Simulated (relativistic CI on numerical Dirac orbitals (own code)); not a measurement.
Calculated at this level of theory: Dirac-Coulomb-Breit CI, KLI orbitals optimised for each configuration, model QED, unscaled Slater integrals (own radial code, finite nucleus).

The strongest absorption lines from the ground level of an ion, among the configurations computed and to levels below about 310 eV (vacuum wavelength in nm, gf): 4.2544 (0.39), 4.2694 (16), 4.2807 (19), 4.2868 (8.8), 4.4062 (0.25), 5.3276 (1.8), 5.4109 (0.71), 5.4113 (1.5).

(1) Which ion is it?
A. Ds³⁷⁺
B. Fl⁴¹⁺
C. Fl⁴³⁺
D. Sg³³⁺

Answers

(1) B. Fl⁴¹⁺ has 73 electrons and the ground level 5s2 5p6 5d5 2D_5/2; the strongest line goes to 5s2 5p6 5d4 5f 2F°_7/2. The pattern of lines fixes the number of electrons, and along that sequence the line energies rise steadily with the charge (about as its square where n changes within one kind of shell, about linearly where n is kept but much faster in heavy ions where fine structure, which grows about as Z⁴, sets the gap, and irregularly where shells cross), which fixes Z. Configurations outside the model, such as inner-shell arrays, can give stronger lines. At this charge energies of transitions that change n are usually good to better than 1 %, and those within a shell (Δn = 0) to a few per cent.

LS names give the leading component of a level, which can be under half, so a name can repeat, a term be missing and a line seem to break the LS rules.

Run time: the calculation behind this took 2.2 s of wall time on one thread of Arm Neoverse N1. The host was shared with other jobs.
